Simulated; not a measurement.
All-electron atom: the berkelium ion Bk+ in [Rn] 5f9 7p1 (not the ground configuration).

Calculated with a radial shooting solver on a logarithmic mesh with Libxc functionals: scalar-relativistic Kohn-Sham, BLYP, spin-unpolarised, spherical densities, finite nucleus; Fermi nuclear charge, rms radius 5.82 fm (estimated from 0.836 A^(1/3) + 0.57 fm).

Energy parts (eV):
| part | energy |
|---|---|
| total | -872099.21 |
| kinetic | 1048812.05 |
| electron-nucleus | -2228190.07 |
| Hartree | 321453.17 |
| exchange-correlation | -14174.36 |

Orbitals (lengths in bohr, moments of r in powers of bohr; <r^-3> diverges for s and p1/2):
orbital  occ.  eigenvalue (eV)   <1/r>  <r^-3>      <r^2>       <r^4>
1s          2        -132076.7   135.3       -  0.0002247   1.471e-07
2s          2        -25217.26   31.93       -   0.003332  0.00001959
2p          6        -20551.04   25.86   59700   0.003068  0.00001886
3s          2        -6479.708   11.71       -    0.02136   0.0006890
3p          6        -5200.075   10.02   14790    0.02340   0.0008567
3d         10        -4176.346   9.237    1562    0.01958   0.0006664
4s          2        -1706.110   5.128       -    0.09743     0.01355
4p          6        -1288.887   4.448    3999     0.1154     0.01932
4d         10        -899.3814   4.016   389.0     0.1250     0.02389
4f         14        -497.9745   3.677   88.89     0.1203     0.02527
5s          2        -392.7046   2.356       -     0.4039      0.2278
5p          6        -260.2759   2.014    1005     0.5182      0.3823
5d         10        -129.2847   1.685   81.23     0.7076      0.7548
5f          9         -11.4998   1.098   8.817      1.909       8.835
6s          2         -62.2960  0.9958       -      1.976       5.645
6p          6         -31.7214  0.7686   149.7      3.183       15.43
7p          1          -5.8990  0.2530   14.06      26.74        1064

The highest occupied level is 7p at -5.899 eV. The electron density at the nucleus is 1.055e+07 e/bohr^3 (large components only). The density falls to 0.001 e/bohr^3 at r = 4.72 bohr.

The run behind this took 0.25 s of wall time on one thread (processor not recorded).
